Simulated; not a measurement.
Basis sets compared for fac-V(H2O)3(CN)3 (C3H6N3O3V). Total charge 0; triplet. Geometry PBE-D4/def2-SVP. The program on 4 threads of Intel Xeon 6975P-C on a shared host; times are rough, and most runs start from earlier orbitals.

```xyz
16

V     0.142   -0.158   -0.113
O     0.783    1.501    1.129
H     1.383    2.030    0.559
H     1.375    1.095    1.798
C    -0.830   -1.593   -1.192
N    -1.599   -2.311   -1.733
O    -1.296    1.180   -1.033
H    -1.890    0.597   -1.555
H    -0.781    1.672   -1.708
C     1.377   -1.247    1.095
N     1.987   -1.744    1.977
O    -1.352   -0.614    1.391
H    -0.868   -1.104    2.091
H    -1.927   -1.291    0.972
C     1.429    0.651   -1.478
N     2.067    1.335   -2.201
```

Binding counts from free atoms (V quartet, O triplet, H doublet, C triplet, N quartet) in the same basis, without a counterpoise term.

```csv
level,functions,energy (Eh),HOMO (eV),LUMO (eV),binding per atom (eV),wall time
PBE-D4/def2-SVP,187,-1450.6061,-5.83,-5.30,–,3.1 s
PBE0-D4/def2-SVP,187,-1450.6097,-8.28,-4.13,4.35,6.5 s
```

(1) Estimate the rows for PBE-D4/def2-TZVP (with forces), PBE0-D4/def2-TZVP (with forces).

## Answers

(1) 
| level | functions | energy (Eh) | HOMO (eV) | LUMO (eV) | binding per atom (eV) | wall time |
| --- | --- | --- | --- | --- | --- | --- |
| PBE-D4/def2-TZVP (with forces) | 360 | -1451.3323 | -6.07 | -5.55 | – | 7 s |
| PBE0-D4/def2-TZVP (with forces) | 360 | -1451.3291 | -8.38 | -4.26 | – | 36 s |
